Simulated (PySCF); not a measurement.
# Substituent effects on chemical shifts

Parent skeleton `[CH2:1]=[CH:2][C:3]([CH3:4])([NH2:5])[CH2:6][SiH3:7]`; one hydrogen on atom 7 is replaced by X. Hydrogens on one atom are averaged.

Level of theory: structure optimised with GFN2-xTB, NMR shieldings at PBE0/pcSseg-1/GIAO, in PySCF (gas phase, single conformer, averaged over atoms made equivalent by symmetry, fast rotation or ring inversion, relativity neglected).

Scale: ¹³C and ²⁹Si and ¹H against TMS; NH3 for ¹⁵N (reference shieldings calculated alike).

Question: Order these by the shift of Si7, most shielded first.
A. X = vinyl
B. X = CHF2
C. X = SCH3
D. X = CH2CN
E. X = NH2

Answer: B (-82.8 ppm), A (-55.8 ppm), D (-40.6 ppm), E (-38.7 ppm), C (-21.7 ppm).

Question: Order these by the shift of N5, most shielded first.
A. X = CH2CN
B. X = CHF2
C. X = NH2
D. X = SCH3

Answer: C (66.4 ppm), A (71.9 ppm), D (82.2 ppm), B (93.4 ppm).

Question: Order these by the shift of H(C2), most shielded first.
A. X = SCH3
B. X = vinyl
C. X = CH2CN
D. X = CHF2

Answer: C (6.08 ppm), A (6.37 ppm), D (6.52 ppm), B (6.95 ppm).

Experimental scales use liquid or dissolved standards, which lie at an offset from isolated NH3 (liquid NH3: subtract about 20 ppm).

Timing: 5 timed runs behind this (PBE0/pcSseg-1 NMR shielding; inputs of 22 to 24 atoms) needed 49 to 70 s of wall time each (median 59 s), on one thread of Arm Neoverse V1. The hosts were shared, so the times are rough.
